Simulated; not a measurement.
## Nudged elastic band run: Te₉Mo₄

The input (input.yaml):

```yaml
crystal:
  lattice:
    - [7.1, 0.0, 0.0]
    - [-3.55, 6.14878, 0.0]
    - [0.0, 0.0, 15.15]
  atoms:
    - { symbol: Mo, position: [-0.01918004, -0.01887242, 0.16630421] }
    - { symbol: Te, position: [0.30840684, 0.15297149, 0.28825933] }
    - { symbol: Te, position: [0.30968514, 0.15549643, 0.04583729] }
    - { symbol: Mo, position: [-0.01909596, 0.49796226, 0.16629466] }
    - { symbol: Te, position: [0.30834387, 0.65369476, 0.28833058] }
    - { symbol: Te, position: [0.30964994, 0.65245723, 0.04574291] }
    - { symbol: Mo, position: [0.46416266, -0.0188789, 0.16631817] }
    - { symbol: Te, position: [0.80869195, 0.15348722, 0.27691169] }
    - { symbol: Te, position: [0.80863194, 0.15341414, 0.05055175] }
    - { symbol: Mo, position: [0.47532564, 0.48693378, 0.16744892] }
    - { symbol: Te, position: [0.80909673, 0.65365767, 0.28830294] }
    - { symbol: Te, position: [0.80659072, 0.65241765, 0.045753] }
    - { symbol: Te, position: [0.80943188, 0.1538968, 0.45146934] }
basis:
  ecutwfc: 420.0
kpoints:
  mp_grid: { grid: [2, 2, 1] }
hamiltonian:
  xc: pbe
scf:
  occupations: { method: gaussian, width: 0.02 }
  lower_state_search: "off"
neb:
  images: 5
  f_tol: 0.05
  initial_path: idpp
  max_iterations: 55
  final_atoms:
    - { symbol: Mo, position: [-0.03583734, -0.0188789, 0.16631817] }
    - { symbol: Te, position: [0.30869195, 0.15348722, 0.27691169] }
    - { symbol: Te, position: [0.30863194, 0.15341414, 0.05055175] }
    - { symbol: Mo, position: [-0.02467436, 0.48693378, 0.16744892] }
    - { symbol: Te, position: [0.30909673, 0.65365767, 0.28830294] }
    - { symbol: Te, position: [0.30659072, 0.65241765, 0.045753] }
    - { symbol: Mo, position: [0.48081996, -0.01887242, 0.16630421] }
    - { symbol: Te, position: [0.80840684, 0.15297149, 0.28825933] }
    - { symbol: Te, position: [0.80968514, 0.15549643, 0.04583729] }
    - { symbol: Mo, position: [0.48090404, 0.49796226, 0.16629466] }
    - { symbol: Te, position: [0.80834387, 0.65369476, 0.28833058] }
    - { symbol: Te, position: [0.80964994, 0.65245723, 0.04574291] }
    - { symbol: Te, position: [1.30943188, 0.1538968, 0.45146934] }
  order_check: true
```

Command:

```bash
$ dft run input.yaml --threads 2 --pin off --max-ram 5120MiB --backend cpu --events-out ev --progress --plain --runs-dir out
```

Output, in part (warnings, iteration lines):

```
NEB end point (image 0): max|allowed force component| = 6.221e-3 eV/Å (the criterion of neb.relax_end_points is 1.000e-2)
NEB iter   1: max|band force component| = 1.605e0 eV/Å  barrier→ = 1.0990 eV  barrier← = 1.0990 eV  Δτ_max = 0.2000 Å  (99 SCF iters)
NEB iter   2: max|band force component| = 1.180e0 eV/Å  barrier→ = 1.1577 eV  barrier← = 1.1577 eV  Δτ_max = 0.2000 Å  (70 SCF iters)
NEB iter   3: max|band force component| = 6.639e-1 eV/Å  barrier→ = 0.8238 eV  barrier← = 0.8238 eV  Δτ_max = 0.2000 Å  (68 SCF iters)
NEB iter   4: max|band force component| = 6.855e-1 eV/Å  barrier→ = 0.7082 eV  barrier← = 0.7082 eV  Δτ_max = 0.1005 Å  (57 SCF iters)
NEB iter   5: max|band force component| = 1.253e-1 eV/Å  barrier→ = 0.6944 eV  barrier← = 0.6944 eV  CI = image 3  Δτ_max = 0.0334 Å  (51 SCF iters)
NEB iter   6: max|band force component| = 4.174e-2 eV/Å  barrier→ = 0.6900 eV  barrier← = 0.6900 eV  CI = image 3  Δτ_max = 0.0442 Å  (52 SCF iters)
NEB iter   7: max|band force component| = 7.206e-2 eV/Å  barrier→ = 0.6885 eV  barrier← = 0.6885 eV  CI = image 3  Δτ_max = 0.0404 Å  (12 SCF iters)
NEB iter   8: max|band force component| = 1.475e-2 eV/Å  barrier→ = 0.6883 eV  barrier← = 0.6883 eV  CI = image 3  Δτ_max = 0.0000 Å  (369 SCF iters)
```

It converged. The band force fell under the threshold earlier too, but the program's further tests of the path sent the band on. By the program's own check the climbing image is a first-order saddle point (lowest curvatures found: -3.19 and 0.39 eV/Å²). Limits of this set-up: coarse k mesh, slab without dipole correction, a typed lattice constant that wasn't relaxed here.

Final band (atoms are numbered from 1 in the order of the input):

```csv
image,path coordinate (Å),energy (eV),Te8–Te13 (Å),Te2–Te13 (Å)
0,0.00,0.00,2.64,4.32
1,0.59,0.06,2.66,3.84
2,1.17,0.30,2.73,3.41
3,1.76,0.69,3.03,3.03
4,2.35,0.30,3.41,2.73
5,2.94,0.06,3.84,2.66
6,3.53,0.00,4.32,2.64
```

The run took 8.5 min on 2 threads of Intel(R) Xeon(R) Platinum 8488C (Sapphire Rapids), with other jobs on the host, peak memory 2.3 GiB.
